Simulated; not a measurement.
Geometry (Å), basis aug-cc-pV(D+d)Z:
```xyz
5

C     -1.04935    -0.01000    -0.04079
Si     0.75946     0.00724     0.02952
H     -1.40733    -0.61206    -0.89091
H     -1.45131     1.00896    -0.15684
H     -1.47778    -0.43824     0.87921
```

Output of a run of the program:

```
WARN dft: RAYON_NUM_THREADS=1 ignored (pool sized by the plan → 1); use --threads N
Functional definition: HF
integrals: 0.08 GiB planned
837 factors; integrals over basis functions are off by at most 1.0e-3 eV
mean field: 0.17 GiB planned
mean field evaluation 1: about -8925.3693 eV, gradient 5.0e1 eV
mean field evaluation 2: about -8925.3695 eV, gradient 5.0e1 eV
mean field evaluation 4: about -8931.7364 eV, gradient 2.7e0 eV
mean field evaluation 8: about -8931.7860 eV, gradient 1.9e-4 eV
mean field evaluation 16: about -8931.7856 eV, gradient 1.6e-1 eV
mean field -8931.78597078 eV, -328.2370802443 hartree, gradient 1.0e-6 eV, S^2 0.000000; 0 other end points of the search recorded, 0 dependent functions left out
6 core orbitals not correlated
reference -8931.78597078 eV, -328.2370802443 hartree; 5, 5 occupied and 71, 71 virtual orbitals, 837 factors
densities: 0.30 GiB planned
second order -5.73495195 eV of doubles, -0.00000000 eV of singles
coupled cluster: 0.23 GiB planned
cycle   1  -6.35766210 eV  change   -6.2e-1 eV  update   7.3e-2
cycle   2  -6.63580780 eV  change   -2.8e-1 eV  update   2.8e-2
cycle   3  -6.66946219 eV  change   -3.4e-2 eV  update   9.7e-3
cycle   4  -6.66629885 eV  change    3.2e-3 eV  update   2.9e-3
cycle   5  -6.66600595 eV  change    2.9e-4 eV  update   8.6e-4
cycle   6  -6.66587592 eV  change    1.3e-4 eV  update   3.0e-4
cycle   7  -6.66582738 eV  change    4.9e-5 eV  update   8.7e-5
cycle   8  -6.66585518 eV  change   -2.8e-5 eV  update   2.6e-5
cycle   9  -6.66585647 eV  change   -1.3e-6 eV  update   6.1e-6
cycle  10  -6.66585621 eV  change    2.7e-7 eV  update   1.5e-6
perturbative correction -0.20459740 eV, -0.0075188159 hartree
the calculation of the forces begins
Total energy: -8938.65642439 eV, -328.4895647574 hartree
Atom 0 at    -1.049348    -0.010001    -0.040785 Å, force    -0.088686    -0.000845    -0.003447 eV/Å
Atom 1 at     0.759465     0.007238     0.029518 Å, force     0.480202     0.004577     0.018664 eV/Å
Atom 2 at    -1.407327    -0.612057    -0.890910 Å, force    -0.116398    -0.222509    -0.313784 eV/Å
Atom 3 at    -1.451308     1.008965    -0.156844 Å, force    -0.132663     0.377001    -0.042301 eV/Å
Atom 4 at    -1.477784    -0.438237     0.879209 Å, force    -0.142455    -0.158224     0.340867 eV/Å
Dipole moment:     0.150550     0.001435     0.005852 e Å
```

Task: Write an input that produces this run.

Result: One answer among several that fit: 
```yaml
crystal:
  periodic: [false, false, false]
  atoms:
    - {symbol: C, position_ang: [-1.04934839, -0.01000115, -0.04078540]}
    - {symbol: Si, position_ang: [0.75946497, 0.00723832, 0.02951840]}
    - {symbol: H, position_ang: [-1.40732725, -0.61205719, -0.89091039]}
    - {symbol: H, position_ang: [-1.45130815, 1.00896482, -0.15684383]}
    - {symbol: H, position_ang: [-1.47778377, -0.43823725, 0.87920906]}
basis:
  gaussian:
    orbitals: aug-cc-pV_D+d_Z.json
total_charge: 1
magnetization: {spin_polarized: false}
correlation: {method: ccsd_t, electrons: outside_noble_gas}
output: {forces: true}
``` A basis named .json is the Basis Set Exchange file of that set.

Keys are those of the program.
